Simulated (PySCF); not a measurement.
PySCF input:

```python
from pyscf import gto, scf, mp, cc as ccmod

mol = gto.M(
    atom='''
    F    -1.32388716   -0.37054190    0.06138857
    Si   -0.01157226    0.43205305   -0.00961660
    F     1.34188846   -0.30154062   -0.04642942
    ''',
    basis='cc-pvdz',
    charge=1,
    spin=1,
    verbose=4,
)

mf = scf.UHF(mol)
mf.conv_tol = 1e-10
mf.max_cycle = 100
mf.kernel()
mo, _, stable, _ = mf.stability(return_status=True)
if not stable:
    mf.kernel(mf.make_rdm1(mo, mf.mo_occ))
mp2 = mp.MP2(mf, frozen=7).run()
cc = ccmod.CCSD(mf, frozen=7)
cc.max_cycle = 100
cc.kernel()
et = cc.ccsd_t()
print(f'E(CCSD(T)) = {cc.e_tot + et:.9f}')
```

Problem. What final total energy does it print?

Solution. -487.97486 Eh (CCSD(T)/cc-pVDZ).
